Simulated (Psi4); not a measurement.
The Psi4 input:
```
memory 2 GB

molecule {
1 2
C    -0.00000000   -0.00000000   -1.07903369
S     0.00000000    0.00000000    0.40463763
}

set {
  basis 6-31g*
  reference uks
}

energy('blyp')
print_variables()
```

### Question
Predict the total energy from BLYP/6-31G* (Psi4).

### Answer
-435.777783 Ha

### Question
Give the <S^2> at the level BLYP/6-31G*.

### Answer
0.770

### Question
Predict the nuclear repulsion energy from BLYP/6-31G*.

### Answer
34.2401 Eh

### Question
Estimate the number of basis functions that BLYP/6-31G* returns for this input.

### Answer
34

These values belong to the state on which the SCF converged, which isn't shown to be the lowest.
